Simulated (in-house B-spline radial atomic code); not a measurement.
Successive ionisation energies of astatine; each step leads to the configuration of the next row (after the last: [Ar] 3d10 4s2 4p5). Dirac energy differences include first-order Breit, QED and recoil terms. NIST's values go from ground level to ground level; the uncertainty of those that are theory runs from under 0.1 % in few-electron ions to several per cent in heavy many-electron ones. Computed with an all-electron radial atomic-structure program (B-spline basis): Dirac-Hartree-Fock, average of the configuration, finite nuclei.

| ion | configuration | ionisation energy (eV) | tabulated value (eV) | tabulated kind | computed minus tabulated (eV) | highest orbital | largest mean radius (bohr) |
| --- | --- | --- | --- | --- | --- | --- | --- |
| At31+ | [Kr] 4d10 4f8 | 1180.0 | 1180 | tabulated theory | 0.0 | 4f7/2 | 0.38449 |
| At32+ | [Kr] 4d10 4f7 | ? | ? | tabulated theory | ? | ? | ? |
| At33+ | [Kr] 4d10 4f6 | 1301.3 | 1320 | tabulated theory | -18.7 | 4f7/2 | 0.37895 |
| At34+ | [Kr] 4d10 4f5 | 1363.5 | 1380 | tabulated theory | -16.5 | 4f7/2 | 0.3762 |
| At35+ | [Kr] 4d10 4f4 | 1426.8 | 1450 | tabulated theory | -23.2 | 4f7/2 | 0.37348 |
| At36+ | [Kr] 4d10 4f3 | 1491.1 | 1510 | tabulated theory | -18.9 | 4f7/2 | 0.37078 |
| At37+ | [Kr] 4d10 4f2 | 1556.5 | 1590 | tabulated theory | -33.5 | 4f7/2 | 0.36831 |
| At38+ | [Kr] 4d10 4f1 | ? | ? | tabulated theory | ? | ? | ? |
| At39+ | [Kr] 4d10 | 1962.1 | 1948 | tabulated theory | 14.1 | 4d5/2 | 0.36422 |
| At40+ | [Kr] 4d9 | 2025.1 | 2007 | tabulated theory | 18.1 | 4d5/2 | 0.36246 |
| At41+ | [Kr] 4d8 | 2088.8 | 2071 | tabulated theory | 17.8 | 4d5/2 | 0.36071 |
| At42+ | [Kr] 4d7 | 2153.0 | 2139 | tabulated theory | 14.0 | 4d5/2 | 0.35898 |
| At43+ | [Kr] 4d6 | 2217.9 | 2203 | tabulated theory | 14.9 | 4d5/2 | 0.35726 |
| At44+ | [Kr] 4d5 | 2283.4 | 2266 | tabulated theory | 17.4 | 4d5/2 | 0.35555 |
| At45+ | [Kr] 4d4 | 2349.6 | 2373 | tabulated theory | -23.4 | 4d5/2 | 0.35386 |
| At46+ | [Kr] 4d3 | 2416.3 | 2439 | tabulated theory | -22.7 | 4d5/2 | 0.35218 |
| At47+ | [Kr] 4d2 | ? | ? | tabulated theory | ? | ? | ? |
| At48+ | [Kr] 4d1 | 2551.7 | 2576 | tabulated theory | -24.3 | 4d5/2 | 0.34886 |
| At49+ | [Ar] 3d10 4s2 4p6 | 2906.7 | 2841 | tabulated theory | 65.7 | 4p3/2 | 0.34722 |

Fill in the row of At32+.

ionisation energy (eV): 1240.1; tabulated value (eV): 1250; computed minus tabulated (eV): -9.9; highest orbital: 4f7/2; largest mean radius (bohr): 0.38171.

Fill in the row of At38+.

ionisation energy (eV): 1622.9; tabulated value (eV): 1650; computed minus tabulated (eV): -27.1; highest orbital: 4f7/2; largest mean radius (bohr): 0.36626.

Fill in the row of At47+.

ionisation energy (eV): 2483.7; tabulated value (eV): 2510; computed minus tabulated (eV): -26.3; highest orbital: 4d5/2; largest mean radius (bohr): 0.35051.

Where a p, d or f electron is removed, the computed value is a mean over both j, so it misses the tabulated one by a part of the spin-orbit splitting; averaging over terms and missing correlation add to the gap, relatively most at low charge.

Cost: 20 timed runs behind this took 0.45 to 1.4 s of wall time each (median 0.76 s), on one thread (processor not recorded).
